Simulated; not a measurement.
Reactions of C₂H₆BFSe (`CC[Se]BF`).

Gas-phase electronic energies from the program, PBE0-D4/def2-TZVP geometries. CBS: MP2 limit from def2 TZ/QZ plus the TZ coupled-cluster correction, frozen cores. This one scheme is used for every species. Functionals use def2-TZVPP. def2 core potentials past Kr. For Br, In, Se outer-core shells are correlated without core-valence functions, which leaves a few kJ/mol of doubt a bond. Scalar relativity is left out up to krypton. Each species was taken in one conformer, which may not be the lowest.

```csv
reaction,PBE-D4 (kJ/mol),CCSD(T)/CBS(def2) (kJ/mol)
`CC[Se]BF` + `OCF` → `FBOCF` + `CC[SeH]`,-50,-59
`CC[Se]BF` + CH₃OH → `OCBF` + `CC[SeH]`,75,75
`CC[Se]BF` + HBr → `FBBr` + `CC[SeH]`,-3,-6
`CC[Se]BF` + `C=CC#N` → `C=C[Se]CC` + `N#CBF`,73,66
`CC[Se]BF` + `OC(F)(F)F` → `FBOC(F)(F)F` + `CC[SeH]`,-39,-49
`CC[Se]BF` + `[CH3][In]([Cl])[Cl]` → `C[Se]BF` + `C[CH2][In]([Cl])[Cl]`,14,16
`CC[Se]BF` + `C[NH][Al]([Cl])[Cl]` → `CC[N](C)[Al]([Cl])[Cl]` + `FB[SeH]`,25,27
`CC[Se]BF` + `CCF` → `FBCF` + `CC[Se]C`,100,99
`CC[Se]BF` + `C=CN(C)C` → `CN(C)BF` + `C=C[Se]CC`,-51,-61
`CC[Se]BF` + CH₃OH → `COBF` + `CC[SeH]`,-68,-74
```

Largest T1 diagnostic: 0.015, for `N#CBF`.

Wall times of runs on species here: PBE0-D4/def2-TZVP vibrational analysis (21 runs), 3.5 s to 3.2 min each. They ran on 2 to 4 threads of various AMD EPYC, Arm Neoverse and Intel Xeon processors (where recorded), plus one NVIDIA H100 GPU for one of the runs. Some shared hosts and GPUs; development build.
